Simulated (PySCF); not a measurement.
**Static response to an electric field**

Species: W(NH3)(CO)5, C₅H₃NO₅W (singlet state).
Structure used (PBE0-D3(BJ)/def2-SVP), in Å, numbered top down from 1:
```
atom  x, y, z in Å
W1     0.001   -0.003   -0.323
N2    -0.010   -0.010    2.021
H3    -0.745   -0.609    2.393
H4    -0.163    0.918    2.413
H5     0.869   -0.351    2.409
C6     0.007   -0.009   -2.316
O7     0.011   -0.013   -3.468
C8     2.061    0.003   -0.352
O9     3.207    0.007   -0.406
C10   -2.058    0.001   -0.360
O11   -3.204    0.004   -0.419
C12    0.000    2.056   -0.367
O13   -0.001    3.201   -0.429
C14   -0.001   -2.063   -0.348
O15   -0.007   -3.209   -0.404
```

Level: CAM-B3LYP/def2-SVPD (PySCF), static field, nuclei fixed, core orbitals frozen in the response. The polarisability tensor in these axes (au):

```
x   154.82   0.10  -0.03
y     0.10 154.81  -0.29
z    -0.03  -0.29 117.55
```

What are the eigenvalues, a third of the trace, and Δα (Δα² = ½Σ(αi − αj)² over the three pairs)?

Principal values 117.55, 154.72 and 154.91 au; mean 142.39 au = 21.10 Å³ = 23.48 × 10⁻⁴⁰ C²·m²/J; Δα = 37.27 au (26 % of the mean).

What is the dipole moment, and where does it point?

(-0.02, -0.02, 6.76) D, 6.76 D in size, pointing from the negative to the positive side. Measured along this direction, the outermost atoms are O7 at the negative end and H4, H5 and H3 at the positive end.

What molar refraction does this α imply?

Lorentz–Lorenz: R = (4π/3)N_A α = 2.5225 cm³/(mol·Å³) × 21.10 Å³ = 53.2 cm³/mol, in the limit of long wavelengths.

How large is μ²/3kT at 350 K beside α?

In Gaussian units μ²/3kT = 314.80 Å³ against 21.10 Å³, a ratio of 14.92; the Debye molar polarisation (4π/3)N_A(α + μ²/3kT) is 847.3 cm³/mol, leaving out the vibrational part.

What would n − 1 = 2πNα be for an ideal gas of these molecules at 273.15 K and 1 atm, electronic part alone?

N = p/kT = 2.6868 × 10¹⁹ cm⁻³, so n − 1 = 2π × N × 21.10 × 10⁻²⁴ cm³ = 3562 × 10⁻⁶ at long wavelengths, for an ideal gas.

Rayleigh depolarisation ratio (linearly polarised light, static tensor)?

ρ = 3Δα²/(45ᾱ² + 4Δα²) = 4167.2/(912433 + 5556.3) = 0.00454.

Geometry: PBE0-D3(BJ)/def2-SVP; no solvent, vibrations or thermal averaging. Atoms past krypton carry effective core potentials; spin–orbit coupling is left out.

Cost: the TDDFT CAM-B3LYP/def2-SVPD run behind this (15 atoms in its input) took 7.4 min of wall time on one thread of Arm Neoverse V1, with a peak memory of 1.9 GiB. The host was shared, so the time is rough.
